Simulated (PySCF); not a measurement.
## Computed structure and properties of [Ra(H2O)]2+

System: [Ra(H2O)]2+ (singlet); start: template (C2v). Method: PySCF 2.14.0, RKS PBE0, Ra CRENBL with ECP78, O def2-SVP, H def2-SVP; non-relativistic Hamiltonian with scalar-relativistic core potentials where named; density fitting; no spin-orbit coupling.

Input of the relaxation:

```python
mol = gto.M(atom='''
Ra     0.00000     0.00000    -0.21374
O      0.00000     0.00000     2.61626
H      0.77000    -0.00000     3.20626
H     -0.77000     0.00000     3.20626''',
    basis={'Ra': 'CRENBL', 'O': 'def2-SVP', 'H': 'def2-SVP'},
    ecp={'Ra': 'CRENBL'},
    charge=2, spin=0)
mf = dft.RKS(mol, xc='PBE0')
mf.grids.atom_grid = (50, 194)
mf = mf.density_fit()  # fitting sets: Ra AutoAux, O def2-universal-JKFIT, H def2-universal-JKFIT
mf.conv_tol = 1e-08; mf.max_cycle = 55
mf.kernel(dm0)  # dm0: converged density of the start geometry
# quasi-Newton relaxation in Cartesian coordinates to a largest gradient under 0.00045 Eh/bohr, steps kept in the point group
```

Run from Python with OMP_NUM_THREADS=2; the lines above give its settings. Where DIIS fails, smearing, a level shift and second-order steps follow.
It took 6.4 s on 2 threads of Intel(R) Xeon(R) Platinum 8375C CPU @ 2.90GHz (Ice Lake) (shared host), from the converged density of the start.

Course of the relaxation:

```tsv
step	energy above end (eV)	largest force component within the symmetry (eV/Å)
0	0.0490	0.814
1	0.0307	0.457
2	0.0060	0.349
3	0.0018	0.229
4	0.0000	0.006
5	0.0000	0.000
```

Relaxed geometry (C2v):

```xyz
4

Ra    0.0000    0.0000   -0.1046
O     0.0000    0.0000    2.5689
H     0.7616    0.0000    3.1753
H    -0.7616    0.0000    3.1753
```

```csv
contact,Å
Ra1–O2 (H2O),2.674
```

On the finer grid (75, 302):

```yaml
HOMO: -19.19 eV
LUMO: -10.53 eV
Dipole_about_the_centre_of_mass: 2.37 D
Set_of_Mulliken_populations_of_Ra1_outside_the_core_potential: s 2.03, p 6.03, d 0.10
D3_BJ_dispersion_energy_not_in_the_energies: -0.054 eV
```

```
atom  Mulliken (e)  Löwdin (e)  spin (e)
 Ra1          1.84        1.78      0.00
  O2         -0.37       -0.09      0.00
  H3          0.27        0.15      0.00
  H4          0.27        0.15      0.00
```

On the grid (50, 194), as all that follows. Harmonic modes: a minimum; lowest 279 cm⁻¹ (negative: unstable), highest 3814 cm⁻¹, zero-point energy 0.657 eV.

Taking off one H2O (charge 0, singlet; the rest: singlet) in vacuum, both parts rigid, costs 1.97 eV; the small basis without counterpoise inflates it. Parting with an electron moved from the ligand to the metal can be far cheaper, even downhill.

Rigid scan of H2O along the line from its metal:

(distance to O2 (Å), energy (eV)): (2.37, 0.332), (2.47, 0.127), (2.57, 0.027), (2.67, 0.000), (2.77, 0.021), (2.87, 0.073), (3.07, 0.226)

One start shape was tried, so this needn't be the lowest isomer.
